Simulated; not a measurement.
The gradient vanishes at this geometry of [SiH2F3]− (point group C2v).

```xyz
6

Si    -0.0138    -0.0426     0.0000
F      1.8724    -0.1094     0.0000
F      0.5008     1.5414     0.0000
F     -1.5790     1.0121     0.0000
H     -1.3615    -0.8852     0.0000
H      0.5812    -1.5165     0.0000
```
Charge -1, spin multiplicity 1.

Q: A frequency calculation with PBE0-D3(BJ)/def2-TZVPD, restricted follows. What does it show?

A: Saddle of order 3, 1590i, 345i, 240i cm⁻¹. Vibrational wavenumbers (cm⁻¹): 1590i, 345i, 240i, 172, 469, 590 (the lowest ones). The lowest imaginary mode moves mainly H6, H5. Stepping along it and relaxing lowers the energy by 608.1 kJ/mol: the bonds are kept, in a shape that is trigonal bipyramidal, trans F/F (that point against this one: F–Si 1.64/1.71 against 1.67/1.89 Å; H–Si 1.50 against 1.59 Å; sorted bond angles differing by up to 51°), and the point group is then C2v (minimum). The finite-difference Hessian keeps the D3 coordination weights fixed.
